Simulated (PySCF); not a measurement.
Job file and geometry (Å, from GFN2-xTB) of an NMR shielding run on `CN[Si@H](C[SiH2]N)[SiH2]N`, C$_{2}$H$_{15}$N$_{3}$Si$_{3}$, GIAO PBE0/pcSseg-1 NMR shielding, non-relativistic, gas phase in PySCF; density fitting, a coarse starting grid and PySCF grid level 2 are the driver's defaults:

```
$ OMP_NUM_THREADS=1 python probes_run.py task.json out

{"job": {"kind": "nmr", "xc": "PBE0", "basis": "pcSseg-1"}, "charge": 0, "multiplicity": 1}
C     -2.010081    -1.768023     0.866380
N     -1.733487    -0.426452     0.413941
Si    -0.869635    -0.049182    -1.031137
C      0.833372    -0.893752    -0.901128
Si     1.780260    -0.545907     0.701899
N      3.429579    -0.941996     0.373223
Si    -0.735097     2.231687    -1.189469
N     -0.886510     2.889731     0.400523
H     -1.165531    -2.403645     0.612947
H     -2.908231    -2.192596     0.402795
H     -2.143118    -1.782602     1.950389
H     -2.458026     0.215451     0.697555
H     -1.507018    -0.645815    -2.238438
H      0.719610    -1.970724    -1.027727
H      1.437444    -0.559580    -1.744642
H      1.824234     0.877464     1.058264
H      1.186155    -1.300694     1.820852
H      3.635439    -1.802483    -0.107948
H      4.118051    -0.783443     1.090075
H      0.494749     2.654197    -1.890610
H     -1.821522     2.902392    -1.918469
H     -0.387455     2.433977     1.147845
H     -0.837936     3.888980     0.522960
```

Problem. What does the program print?

Solution. 
```
coarse grid: 19536 points
cycle   1  E = -1117.1734397711  dE =  5.116e-01  |g| = 7.226e-01  |ddm| = 4.215e+00
cycle   2  E = -1117.0783593335  dE =  9.508e-02  |g| = 9.701e-01  |ddm| = 1.533e+00
cycle   3  E = -1117.2884883010  dE = -2.101e-01  |g| = 7.075e-02  |ddm| = 9.973e-01
cycle   4  E = -1117.2894133160  dE = -9.250e-04  |g| = 3.392e-02  |ddm| = 9.785e-02
cycle   5  E = -1117.2896718189  dE = -2.585e-04  |g| = 8.119e-03  |ddm| = 3.731e-02
cycle   6  E = -1117.2896874781  dE = -1.566e-05  |g| = 1.790e-03  |ddm| = 1.020e-02
cycle   7  E = -1117.2896881784  dE = -7.003e-07  |g| = 5.073e-04  |ddm| = 2.151e-03
final grid: 171752 points
cycle   8  E = -1117.3254937033  dE = -3.414e-05  |g| = 1.001e-02  |ddm| = 2.587e-02
cycle   9  E = -1117.3254757518  dE =  1.795e-05  |g| = 1.348e-02  |ddm| = 2.104e-02
cycle  10  E = -1117.3255163741  dE = -4.062e-05  |g| = 8.643e-04  |ddm| = 1.215e-02
cycle  11  E = -1117.3255165176  dE = -1.436e-07  |g| = 2.951e-04  |ddm| = 9.566e-04
cycle  12  E = -1117.3255165357  dE = -1.804e-08  |g| = 7.211e-05  |ddm| = 2.812e-04
cycle  13  E = -1117.3255165368  dE = -1.132e-09  |g| = 2.622e-05  |ddm| = 1.025e-04
cycle  14  E = -1117.3255165370  dE = -1.662e-10  |g| = 4.827e-06  |ddm| = 2.942e-05
converged SCF energy = -1117.3255165370

GIAO shielding tensors (ppm)
atom      isotropic    diamagn.    paramagn.     s11        s22        s33       span
  0 C      154.655     242.915     -88.260    130.019    147.919    186.028     56.009
  1 N      251.833     325.135     -73.302    223.156    238.726    293.617     70.462
  2 Si     383.666     882.588    -498.922    333.997    376.302    440.699    106.702
  3 C      188.406     261.290     -72.884    161.860    198.119    205.240     43.381
  4 Si     382.745     880.865    -498.120    342.285    371.894    434.056     91.771
  5 N      256.900     314.665     -57.765    219.718    255.125    295.857     76.140
  6 Si     407.204     880.850    -473.647    364.255    382.634    474.722    110.467
  7 N      271.337     319.629     -48.292    230.788    264.146    319.077     88.289
  8 H       29.205      31.319      -2.114     24.119     29.630     33.865      9.745
  9 H       28.894      27.338       1.556     23.455     26.526     36.702     13.247
 10 H       28.875      28.978      -0.103     23.995     26.387     36.244     12.250
 11 H       31.772      34.316      -2.544     21.150     31.605     42.563     21.413
 12 H       26.404      30.325      -3.921     22.679     24.439     32.094      9.415
 13 H       30.676      33.761      -3.085     26.256     29.439     36.332     10.076
 14 H       31.940      33.814      -1.874     27.267     29.381     39.172     11.905
 15 H       26.971      32.395      -5.424     22.597     27.037     31.280      8.683
 16 H       26.518      31.871      -5.353     21.964     26.880     30.711      8.747
 17 H       31.836      30.203       1.633     23.977     29.481     42.050     18.073
 18 H       31.723      28.685       3.038     23.685     27.115     44.371     20.685
 19 H       26.787      30.270      -3.483     23.814     24.748     31.800      7.986
 20 H       26.866      29.226      -2.361     23.583     24.919     32.095      8.511
 21 H       32.044      35.484      -3.440     23.508     30.155     42.470     18.962
 22 H       31.892      29.378       2.514     23.487     27.243     44.945     21.458
```

Problem. Turn these shieldings into chemical shifts. Scale: ¹³C (σ = 186.93 ppm), ²⁹Si (σ = 349.16 ppm), ¹H (σ = 31.72 ppm) vs TMS; ¹⁵N (σ = 267.73 ppm) vs NH3 (reference shieldings calculated alike).

Solution. Averaging equivalent atoms: C 0: 32.3; C 3: -1.5; N 1: 15.9; N 5: 10.8; N 7: -3.6; Si 4: -33.6; Si 2: -34.5; Si 6: -58.0; H 12: 5.31; H 16: 5.20; H 19: 4.93; H 20: 4.85; H 15: 4.75; H 8/9/10: 2.73; H 13: 1.04; H 11: -0.06; H 17/18: -0.06; H 14: -0.22; H 21/22: -0.25 ppm. Experimental scales use liquid or dissolved standards, which lie at an offset from isolated NH3 (liquid NH3: subtract about 20 ppm).

Size and cost of the density-fitted run: 232 basis functions, 94 s wall time on 1 thread of an Arm Neoverse V2, shared host; peak memory 1.1 GiB.
